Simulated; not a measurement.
Question: Rf9+, configuration [Rn] 5f9. Method: Dirac Kohn-Sham, LB94 model potential, spin-unpolarised, spherical densities, finite nucleus; open shells fill j = l - 1/2 first; Fermi nuclear charge, rms radius 5.95 fm (estimated from 0.836 A^(1/3) + 0.57 fm); computed with a radial shooting solver on a logarithmic mesh with Libxc functionals. Some entries of the table are withheld. Estimate them.

| orbital | occ. | eigenvalue (eV) | <r^2> (bohr^2) |
|---|---|---|---|
| 1s1/2 | 2 | -157748.2 | 0.0001809 |
| 2s1/2 | 2 | -31105.71 | 0.002604 |
| 2p1/2 | 2 | -30216.95 | 0.001727 |
| 2p3/2 | 4 | -22974.56 | 0.002878 |
| 3s1/2 | 2 | -8279.054 | 0.01700 |
| 3p1/2 | 2 | -7851.319 | 0.01500 |
| 3p3/2 | 4 | -6131.728 | 0.02097 |
| 3d3/2 | 4 | -5451.959 | 0.01549 |
| 3d5/2 | 6 | -5132.482 | 0.01704 |
| 4s1/2 | 2 | -2378.315 | 0.07719 |
| 4p1/2 | 2 | -2174.780 | 0.07555 |
| 4p3/2 | 4 | -1701.564 | 0.1004 |
| 4d3/2 | 4 | -1378.556 | 0.09678 |
| 4d5/2 | 6 | -1296.552 | 0.1041 |
| 4f5/2 | 6 | -872.1083 | (1) |
| 4f7/2 | 8 | -848.6754 | (2) |
| 5s1/2 | 2 | -687.2631 | 0.3056 |
| 5p1/2 | 2 | -600.2867 | 0.3213 |
| 5p3/2 | 4 | -470.0452 | 0.4263 |
| 5d3/2 | 4 | -341.4345 | 0.4951 |
| 5d5/2 | 6 | -322.0782 | 0.5336 |
| 6s1/2 | 2 | -223.7121 | 1.262 |
| 6p1/2 | 2 | -193.1275 | 1.436 |
| 5f5/2 | 6 | -174.0403 | 0.7880 |
| 5f7/2 | 3 | -170.3063 | 0.8186 |
| 6p3/2 | 4 | -164.0083 | 1.902 |
| 6d3/2 | 0 | (3) | 2.591 |
| 6d5/2 | 0 | (4) | 2.755 |
| 7s1/2 | 0 | -108.2396 | 4.413 |

Answer: 
(1) 4f5/2 <r^2> (bohr^2): 0.09193
(2) 4f7/2 <r^2> (bohr^2): 0.09525
(3) 6d3/2 eigenvalue (eV): -123.9866
(4) 6d5/2 eigenvalue (eV): -120.3585

Timing: the run behind this took 0.26 s on one thread (processor not recorded).
